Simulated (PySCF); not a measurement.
Ag (SMILES [Ag+]), charge +1, singlet (core potentials on Ag).

PySCF was given this input:
```python
from pyscf import gto, scf, dft

mol = gto.M(
    atom='''
Ag    0.00000000    0.00000000    0.00000000
''',
    basis='def2-svpd',
    ecp={'Ag': 'def2-svpd'},
    charge=1,
    verbose=4,
)

mf = dft.RKS(mol)
mf.xc = 'blyp'
mf.grids.atom_grid = (99, 590)
mf.grids.prune = None
mf.kernel()
```

Question: What does this run give for the HOMO-LUMO gap, total energy, HOMO energy, number of basis functions?

Answer: 
| Quantity | Result |
|---|---|
| HOMO-LUMO gap | 4.04 eV |
| total energy | -146.6104 Eh |
| HOMO energy | -15.54 eV |
| number of basis functions | 34 |
